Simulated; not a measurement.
Computed with an electronic-structure code on PBE0-D4/def2-TZVP structures; ΔE is electronic, products minus reactants. CCSD(T)/CBS adds triple-zeta CCSD(T) − MP2 to the extrapolated MP2 energy (def2 sets, frozen cores). Functionals use def2-TZVPP. HSE06 is defined as in plane-wave codes. No spin–orbit coupling; open shells (•) take unrestricted orbitals. Each species was taken in one conformer, which may not be the lowest.

Consider the isomerisation: `C[Si](C)O`• → `[CH2][SiH2]OC`•.

`C[Si](C)O`•:

Cartesian coordinates in Å:
```
C -1.098 0.291 1.087
Si 0.233 0.660 -0.186
C 1.441 -0.756 -0.335
O -0.428 0.825 -1.701
H -1.824 1.104 1.164
H -1.636 -0.624 0.814
H -0.653 0.146 2.074
H 0.914 -1.664 -0.648
H 2.211 -0.537 -1.077
H 1.930 -0.952 0.621
H -1.092 1.507 -1.814
```

`[CH2][SiH2]OC`•:

Cartesian coordinates in Å:
```
C 1.147 -0.305 1.930
Si -0.176 -0.420 0.672
O 0.306 0.473 -0.621
C -0.477 0.600 -1.783
H 2.060 0.255 1.758
H 1.075 -0.790 2.898
H -0.416 -1.836 0.259
H -1.477 0.094 1.201
H -0.659 -0.373 -2.255
H -1.444 1.069 -1.568
H 0.062 1.232 -2.492
```

Task: Is it downhill or uphill in electronic energy at CCSD(T)/CBS, and by how much? (Best estimate.)

Result: Computed: Uphill: ΔE = +34.4 kcal/mol.

Task: What do these levels give: BLYP-D4, r2SCANh-D4, HSE06-D4, ωB97M-V, BLYP, r2SCAN0, BHLYP, LC-ωPBE, MP2/def2-SVP, CCSD/def2-TZVPP, MP2/CBS(def2), CCSD/CBS(def2)? (Estimate.)

Result: Computed: BLYP-D4 33.7, r2SCANh-D4 34.4, HSE06-D4 36.2, ωB97M-V 33.3, BLYP 33.0, r2SCAN0 33.9, BHLYP 29.3, LC-ωPBE 35.0, MP2/def2-SVP 33.5, CCSD/def2-TZVPP 31.9, MP2/CBS(def2) 38.4, CCSD/CBS(def2) 32.9 kcal/mol.

Largest T1 diagnostic among the species: 0.012.

From BLYP to BHLYP (50 % exact exchange), in def2-TZVPP and without D4, ΔE moves by −3.6 kcal/mol. At CCSD(T), def2-SVP lies −4.9 kcal/mol from the extrapolated value and def2-TZVPP −1.1 kcal/mol.

Wall times of runs on species here (11 atoms): BLYP-D4/def2-TZVPP single point (2 runs), 1.4 to 2.5 s each; PBE0-D4/def2-TZVPP single point (2 runs), 1.9 to 3.7 s each; CCSD(T)/def2-SVP single point (2 runs), 4.2 to 8.5 s each; B97M-V/def2-TZVPP single point (2 runs), 4.6 to 10 s each; PBE0-D4/def2-TZVP relaxation (2 runs), 10 to 22 s each; CCSD(T)/def2-TZVPP single point (2 runs), 3.3 to 15 min each. They ran on 4 threads of Arm Neoverse V2 or Intel Xeon 6985P-C. The hosts were shared, so the times are rough. The program was a development build.
